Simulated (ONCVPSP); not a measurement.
**Logarithmic derivatives: Np (Z = 93), ONCV**

ONCVPSP 4.0.1 input, shortened (lines: element, Z, core and valence counts, functional; n l f; lmax; l rc ep ncon nbas qcut; lloc lpopt rc5 dvloc0; l nproj debl; icmod fcfact rcfact), PBEsol, scalar-relativistic:

```
  Np 93.00   13    5  -116133      upf
    1    0    2.00
    2    0    2.00
    2    1    6.00
    3    0    2.00
    3    1    6.00
    3    2   10.00
    4    0    2.00
    4    1    6.00
    4    2   10.00
    4    3   14.00
    5    0    2.00
    5    1    6.00
    5    2   10.00
    5    3    4.00
    6    0    2.00
    6    1    6.00
    6    2    1.00
    7    0    2.00
    3
    0    2.15    0.00    4    7    4.30
    1    2.80    0.00    4    9    3.80
    2    3.20    0.00    4    9    4.90
    3    1.45    0.00    3    8   13.30
    4    5    1.00    6.00
    0    2    3.30
    1    2    1.60
    2    2    3.90
    3    2    0.90
    0    0.00    0.00
```

The phase is arctan(r·R′/R) of the radial function R(r), unwrapped; energies in Ha, scanned from -3 to 5 Ha. A pole is an energy at which the radial function vanishes at the test radius. The pseudo phase is shifted by a multiple of π to meet the all-electron one at the reference energy, and phase errors are pseudo minus all-electron; the curves can meet again beyond the range given. Levels narrower than the energy grid can be missing from the lists of poles. Where the grid stepped over a known ghost or core level, its pole and its step of π were put in at the level’s energy.

Task: For each channel, where are the poles, and over which energies does the pseudopotential scatter like the atom?

Result:

```
channel  radius (bohr)  reference energy (Ha)  poles, all-electron       poles, pseudo  unbroken range about the reference energy with phases within 0.05 rad  phase error 1 Ha above the reference energy (rad)
      s           2.19                  -0.16          -1.48, 4.55         -1.48, 4.20                                                              below 4.9                                             -0.004
      p           2.84                  -0.88          -0.72, 2.56  -1.90, -0.72, 2.51                                                            -1.9 to 3.5                                             -0.000
      d           3.24                  -0.08           0.28, 2.77          0.28, 2.73                                                              below 1.0                                             -0.029
      f           1.47                  -0.16                 1.34                1.34                                                        the whole range                                             -0.000
```

Note: ghosts flagged at negative energy: s at -226.5 eV, p at -51.7 eV; GHOST(+) flagged for d at 96.4 eV. A true bound ghost makes a file unfit for plane-wave use.

Phases in the f channel:

```tsv
E (Ha)	all-electron	pseudo
-2.98	1.127	1.127
-2.76	1.093	1.093
-2.54	1.052	1.052
-2.32	1.000	1.000
-2.10	0.934	0.934
-1.88	0.846	0.846
-1.66	0.726	0.725
-1.44	0.554	0.554
-1.22	0.311	0.310
-1.00	-0.016	-0.016
-0.78	-0.383	-0.383
-0.56	-0.709	-0.709
-0.34	-0.952	-0.952
-0.12	-1.124	-1.124
0.10	-1.246	-1.246
0.32	-1.337	-1.337
0.54	-1.406	-1.406
0.76	-1.462	-1.462
0.98	-1.508	-1.508
1.20	-1.548	-1.548
1.42	-1.583	-1.583
1.64	-1.615	-1.615
1.86	-1.645	-1.645
2.08	-1.673	-1.673
2.30	-1.702	-1.702
2.52	-1.731	-1.731
2.74	-1.762	-1.762
2.96	-1.794	-1.794
3.18	-1.830	-1.830
3.40	-1.870	-1.871
3.62	-1.917	-1.918
3.84	-1.973	-1.975
4.06	-2.042	-2.044
4.28	-2.129	-2.132
4.50	-2.243	-2.248
4.72	-2.396	-2.403
4.94	-2.602	-2.613
```

The phases are scanned on a grid, which can step over a narrow ghost, so a range of agreement may be shorter than given.

Cost: the ONCVPSP run behind this took 9.5 s (wall time) on one thread (processor not recorded).
